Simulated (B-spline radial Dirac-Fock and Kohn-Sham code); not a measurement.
## X-ray emission lines of Sg⁷⁴⁺

System: seaborgium as Sg⁷⁴⁺, configuration [Ar] 3d10 4s2 4p2 (predicted ground configuration).

Input of the calculation (task.json; shells as n, l, electrons):

```json
{"items": [{
  "Z": 106,
  "q": 74,
  "cfg": [[1, 0, 2], [2, 0, 2], [2, 1, 6], [3, 0, 2], [3, 1, 6], [3, 2, 10], [4, 0, 2], [4, 1, 2]],
  "A": 269,
  "rrms": 5.9666,
  "do": ["binding"]
}]}
```

Run with: `python xray_run.py task.json out`

The computed values come from a radial B-spline solver: Dirac-Fock ΔSCF + Breit + QED. A line energy is the difference of two single-hole energies; the list is a selection of electric-dipole transitions between resolved j subshells. Correlation energy is missing from these numbers.

```tsv
line	energy (keV)	wavelength (Å)
Kβ1	158.814	0.078069
Kβ3	156.832	0.079055
Kα1	140.931	0.087975
Kα2	133.026	0.093203
Lγ5	30.315	0.40898
Lβ3	26.798	0.46266
Lβ1	26.437	0.46898
Lβ4	24.816	0.49961
Lη	23.355	0.53088
Lβ6	22.411	0.55324
Lα1	18.896	0.65613
Lα2	18.532	0.66902
Lℓ	15.450	0.80248
```
